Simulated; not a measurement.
All-electron atom: No in [Rn] 5f14 7s1 6f1 (not the ground configuration).

Calculated with a radial shooting solver on a logarithmic mesh with Libxc functionals: scalar-relativistic Kohn-Sham, PBEsol, spin-unpolarised, spherical densities, finite nucleus; Fermi nuclear charge, rms radius 5.9 fm (estimated from 0.836 A^(1/3) + 0.57 fm).

Energy parts (eV):
part                       energy
total                  -994115.64
kinetic                1228309.20
electron-nucleus      -2571454.32
Hartree                 364354.34
exchange-correlation    -15324.86

Orbitals (lengths in bohr, moments of r in powers of bohr; <r^-3> diverges for s and p1/2):
\begin{tabular}{lrrrr}
orbital & occ. & eigenvalue (eV) & <1/r> & <r^-3> \\ \hline
1s & 2 & -149896.8 & 149.8 & - \\
2s & 2 & -29209.10 & 35.38 & - \\
2p & 6 & -23258.35 & 27.62 & 74690 \\
3s & 2 & -7609.932 & 12.88 & - \\
3p & 6 & -5995.621 & 10.75 & 18880 \\
3d & 10 & -4812.593 & 9.832 & 1885 \\
4s & 2 & -2050.308 & 5.650 & - \\
4p & 6 & -1525.352 & 4.813 & 5239 \\
4d & 10 & -1074.580 & 4.336 & 486.2 \\
4f & 14 & -624.4668 & 3.996 & 112.7 \\
5s & 2 & -477.2166 & 2.630 & - \\
5p & 6 & -307.6120 & 2.219 & 1378 \\
5d & 10 & -151.7923 & 1.865 & 107.8 \\
5f & 14 & -11.1382 & 1.281 & 13.15 \\
6s & 2 & -69.0793 & 1.104 & - \\
6p & 6 & -31.0230 & 0.8284 & 195.1 \\
6f & 1 & -0.4261 & 0.06418 & 0.001144 \\
7s & 1 & -8.0175 & 0.3657 & - \\
\end{tabular}

The highest occupied level is 6f at -0.426 eV. The density falls to 0.001 e/bohr^3 at r = 4.28 bohr. Summed over all electrons, <r^2> = 389.6 bohr^2, which gives a Langevin (diamagnetic) susceptibility term of -309 x 10^-6 cm^3/mol. The electron density at the nucleus is 1.634e+07 e/bohr^3 (large components only).

Run time: the run behind this needed 0.22 s on one thread (processor not recorded).
